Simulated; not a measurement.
Cost and result up the ladder for Ru(PH3)2(CO)3 (C₃H₆O₃P₂Ru) (15 atoms). The state is a singlet with charge 0. Geometry: PBE-D4/def2-SVP.

```xyz
15

Ru   -0.007   -0.008    0.000
P     1.574    1.696    0.024
H     2.957    1.370    0.201
H     1.485    2.725    1.016
H     1.716    2.541   -1.124
P    -1.589   -1.713   -0.024
H    -1.782   -2.509    1.149
H    -1.460   -2.782   -0.966
H    -2.963   -1.398   -0.274
C     1.391   -1.297    0.261
O     2.265   -2.058    0.420
C    -0.520    0.505   -1.778
O    -0.811    0.842   -2.859
C    -0.875    0.788    1.516
O    -1.380    1.296    2.440
```

Hardware A = 2 threads of AMD EPYC 7R13 on a shared host and a share (18 GiB) of an NVIDIA H100 80GB HBM3; B = 2 threads of AMD EPYC 7R13 on a shared host. Times are rough, and most runs start from the orbitals of an earlier one. PBE0-D4/def2-TZVPD serves as the yardstick here, not as an exact answer. Differences are given only for rows in sets of like size (and for xTB, whose basis is part of the method), since another set adds its own error. Binding counts from free atoms at the same level (Ru quintet, P quartet, H doublet, C triplet, O triplet; other spins of the atoms weren't run), without zero-point energy or a counterpoise term.

In the def2 sets Ru takes a core potential; there is no spin–orbit coupling. LC-ωPBE has ω = 0.4 bohr⁻¹. Correlated methods freeze 16 core orbitals; core or outer-core shells of Ru are correlated, in sets that lack core-valence functions. The rows differ in basis, and correlated rows in double-zeta sets carry the largest basis error.

Correlated methods converge slowly with the basis, most of all in double-zeta sets.

```csv
level,functions,binding energy per atom (eV),difference from PBE0-D4/def2-TZVPD (eV),remarks
r2SCAN-D4/def2-TZVPD [A],411,4.26,0.06,–
PBE-D4/def2-TZVP [A],336,4.43,0.23,–
PBE0-D4/def2-SVP [B],181,4.22,–,–
LC-ωPBE/def2-TZVP [A],336,4.14,-0.07,–
PBE0-D4/def2-TZVP (with forces) [A],336,4.20,0.00,–
PBE-D4/def2-SVP [B],181,4.46,–,–
LDA (SPW92)/def2-TZVP [A],336,5.05,0.85,–
r2SCAN-D4/def2-TZVP [A],336,4.26,0.06,–
PBE-D4/def2-TZVPD [A],411,4.43,0.23,–
PBE0-D4/def2-TZVPD [A],411,4.20,0.00,–
CCSD(T)/def2-SVP [A],181,3.97,–,–
MP2/def2-TZVP [A],336,4.34,0.14,test for broken spin undecided
```

**Question.** Estimate how long each takes.

**Answer.** PBE-D4/def2-SVP [B] 4 s; PBE-D4/def2-TZVPD [A] 4.7 s; PBE-D4/def2-TZVP [A] 6.5 s; PBE0-D4/def2-SVP [B] 6.5 s; PBE0-D4/def2-TZVPD [A] 7 s; r2SCAN-D4/def2-TZVPD [A] 7.5 s; CCSD(T)/def2-SVP [A] 8 s; LC-ωPBE/def2-TZVP [A] 8.5 s; LDA (SPW92)/def2-TZVP [A] 9 s; MP2/def2-TZVP [A] 9.5 s; r2SCAN-D4/def2-TZVP [A] 10 s; PBE0-D4/def2-TZVP (with forces) [A] 11 s. On shared hardware such times vary by a factor of up to 3.
